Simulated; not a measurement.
Ti(NCS)(NMe2)3 (C₇H₁₈N₄STi). Total charge 0; triplet. Geometry PBE-D4/def2-SVP, that of the neutral singlet; atoms count from 1.

```csv
atom,x (Å),y (Å),z (Å)
Ti1,-0.234,-0.322,-0.231
N2,-1.237,-1.707,-1.225
C3,-1.851,-2.556,-1.833
S4,-2.658,-3.675,-2.635
N5,1.427,-0.982,0.399
C6,1.338,-2.245,1.111
C7,2.772,-0.482,0.233
H8,1.900,-3.059,0.593
H9,0.279,-2.577,1.187
H10,1.741,-2.166,2.150
H11,2.760,0.477,-0.320
H12,3.268,-0.303,1.218
H13,3.420,-1.201,-0.325
N14,-1.203,0.293,1.276
C15,-2.572,0.682,0.988
C16,-0.839,0.374,2.672
H17,-3.312,0.046,1.531
H18,-2.788,0.579,-0.098
H19,-2.771,1.745,1.270
H20,0.214,0.062,2.814
H21,-0.943,1.416,3.064
H22,-1.487,-0.274,3.312
N23,0.134,1.184,-1.319
C24,0.729,0.860,-2.603
C25,-0.140,2.589,-1.124
H26,0.074,1.160,-3.457
H27,0.897,-0.236,-2.691
H28,1.717,1.363,-2.744
H29,-0.593,2.758,-0.128
H30,0.793,3.202,-1.183
H31,-0.837,2.992,-1.899
```

Single mean-field runs in def2-TZVP are fitted with def2-universal-jkfit. At PBE0-D4/def2-TZVP a singlet of charge 0 lies 3.17 eV below the triplet at the same geometry.

**Question.** Estimate the Mulliken populations of the heavy atoms from the PBE0/def2-TZVP orbitals of the program.

**Answer.** 
| atom | charge (e) | spin (α − β) | d electrons |
| --- | --- | --- | --- |
| Ti1 | 0.96 | 0.91 | 2.48 |
| N2 | -0.35 | -0.02 | – |
| C3 | 0.01 | 0.05 | – |
| S4 | -0.25 | 0.10 | – |
| N5 | -0.28 | 0.57 | – |
| C6 | -0.30 | -0.04 | – |
| C7 | -0.31 | -0.04 | – |
| N14 | -0.36 | 0.31 | – |
| C15 | -0.29 | -0.02 | – |
| C16 | -0.30 | -0.01 | – |
| N23 | -0.41 | -0.03 | – |
| C24 | -0.27 | 0.00 | – |
| C25 | -0.29 | 0.01 | – |
Mulliken values depend strongly on the basis.

**Question.** Where does the spin sit?

**Answer.** Summed by element: Ti 0.91, N 0.82, C -0.05, S 0.10, H 0.23, of 2 unpaired in all. Largest on single atoms: Ti1 0.91, N5 0.57, N14 0.31.

**Question.** And the Mayer bond orders between heavy atoms (over 0.3)?

**Answer.** Ti1–N2 0.62 (1.98 Å); Ti1–N5 0.62 (1.89 Å); Ti1–N14 0.80 (1.89 Å); Ti1–N23 1.04 (1.89 Å); N2–C3 2.29 (1.21 Å); C3–S4 1.96 (1.60 Å); N5–C6 0.96 (1.45 Å); N5–C7 0.99 (1.44 Å); N14–C15 0.96 (1.45 Å); N14–C16 0.98 (1.44 Å); N23–C24 0.95 (1.45 Å); N23–C25 0.98 (1.44 Å).
